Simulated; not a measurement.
Reaction (redistribution): `[F][Ge]([Cl])([Cl])[Cl]` + `F[SiH2]C(F)S` → `[F][Ge]([SH])([Cl])[Cl]` + `F[SiH2]C(F)Cl`

Computed with an electronic-structure code on PBE0-D4/def2-TZVP structures; ΔE is electronic, products minus reactants. CCSD(T)/CBS adds triple-zeta CCSD(T) − MP2 to the extrapolated MP2 energy (def2 sets, frozen cores). DFT in def2-TZVPP. B3LYP here is the variant with VWN-RPA as its local correlation; programs differ in this. For Ge outer-core shells are correlated without core-valence functions, which leaves a few kJ/mol of doubt a bond. Scalar relativity is left out up to krypton. Each species was taken in one conformer, which may not be the lowest.

`[F][Ge]([Cl])([Cl])[Cl]`:

Z-matrix (Å, degrees):
```
Ge
F 1 1.711
Cl 1 2.106 2 107.7
Cl 1 2.106 2 107.7 3 120.0
Cl 1 2.106 2 107.7 3 -120.0
```

`F[SiH2]C(F)S`:

Cartesian coordinates in Å:
```
F 0.161 -0.263 -2.142
Si 0.640 0.405 -0.774
C -0.729 0.194 0.512
F -0.389 0.974 1.617
S -1.014 -1.515 0.943
H 1.850 -0.300 -0.288
H 0.900 1.840 -1.027
H -1.694 0.553 0.139
H 0.276 -1.888 1.020
```

`[F][Ge]([SH])([Cl])[Cl]`:

Z-matrix (Å, degrees):
```
Ge
S 1 2.181
Cl 1 2.115 2 109.1
F 1 1.720 2 111.1 3 -117.8
Cl 1 2.121 2 113.6 3 124.4
H 2 1.346 1 92.1 3 -174.4
```

`F[SiH2]C(F)Cl`:

Z-matrix (Å, degrees):
```
Si
C 1 1.900
F 1 1.594 2 107.7
H 1 1.477 2 108.9 3 -119.2
H 1 1.481 2 109.1 3 117.5
Cl 2 1.775 1 109.4 3 63.6
F 2 1.372 1 108.7 3 -176.7
H 2 1.092 1 114.7 3 -55.6
```

Problem. Is it downhill or uphill in electronic energy at CCSD(T)/CBS, and by how much? (Best estimate.)

Solution. The calculation gave: Uphill: ΔE = +8.2 kcal/mol.

Problem. What do these levels give: ωB97X-V, PBE, PBE0, B3LYP, HF/def2-TZVPP, MP2/CBS(def2)? (Estimate.)

Solution. The calculation gave: ωB97X-V 8.6, PBE 7.7, PBE0 8.2, B3LYP 8.0, HF/def2-TZVPP 9.0, MP2/CBS(def2) 8.5 kcal/mol.

Largest T1 diagnostic among the species: 0.012.

Wall times of runs on species here (5 to 9 atoms): PBE0-D4/def2-TZVPP single point (4 runs), 2.5 to 6 s each; wB97X-V/def2-TZVPP single point (4 runs), 6.5 to 11 s each; PBE0-D4/def2-TZVP relaxation (4 runs), 22 to 51 s each; PBE0-D4/def2-TZVP vibrational analysis (3 runs), 90 s to 2 min each; CCSD(T)/def2-TZVPP single point (4 runs), 94 s to 2.7 min each. They ran on 4 threads of Arm Neoverse V1 (where recorded). Some hosts were shared, and the program was a development build.
